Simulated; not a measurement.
The numbers below are computed, except where a source is named.
All-electron atom: the hassium ion Hs+ in [Rn] 5f14 6d5 7s2. Code: a radial shooting solver on a logarithmic mesh with Libxc functionals. Model: Dirac Kohn-Sham, PBE, spin-unpolarised, spherical densities, point nucleus; open shells fill j = l - 1/2 first.

Unscreened Slater integrals over Kohn-Sham orbitals (cm^-1). Large and small components are both included.

\begin{tabular}{lr}
integral & value \\ \hline
F0(6d5/2,6d5/2) & 97400 \\
F2(6d5/2,6d5/2) & 51031 \\
F4(6d5/2,6d5/2) & 33779 \\
F0(6d5/2,6d3/2) & 100840 \\
F2(6d5/2,6d3/2) & 52738 \\
G2(6d5/2,6d3/2) & 52489 \\
G4(6d5/2,6d3/2) & 34814 \\
F0(6d5/2,7s1/2) & 83394 \\
G2(6d5/2,7s1/2) & 32799 \\
F0(6d5/2,5f7/2) & 123620 \\
F2(6d5/2,5f7/2) & 34670 \\
F4(6d5/2,5f7/2) & 16922 \\
G1(6d5/2,5f7/2) & 12643 \\
G3(6d5/2,5f7/2) & 10879 \\
G5(6d5/2,5f7/2) & 8623.9 \\
F0(6d3/2,6d3/2) & 104710 \\
F2(6d3/2,6d3/2) & 55077 \\
F0(6d3/2,7s1/2) & 85232 \\
G2(6d3/2,7s1/2) & 29771 \\
F0(6d3/2,5f7/2) & 131630 \\
F2(6d3/2,5f7/2) & 39763 \\
G3(6d3/2,5f7/2) & 13567 \\
G5(6d3/2,5f7/2) & 10655 \\
F0(7s1/2,7s1/2) & 75680 \\
F0(7s1/2,5f7/2) & 96406 \\
G3(7s1/2,5f7/2) & 4320.2 \\
F0(5f7/2,5f7/2) & 243770 \\
F2(5f7/2,5f7/2) & 123310 \\
F4(5f7/2,5f7/2) & 81736 \\
F6(5f7/2,5f7/2) & 60538 \\
\end{tabular}

The calculation behind this needed 0.31 s of wall time on one thread (processor not recorded).
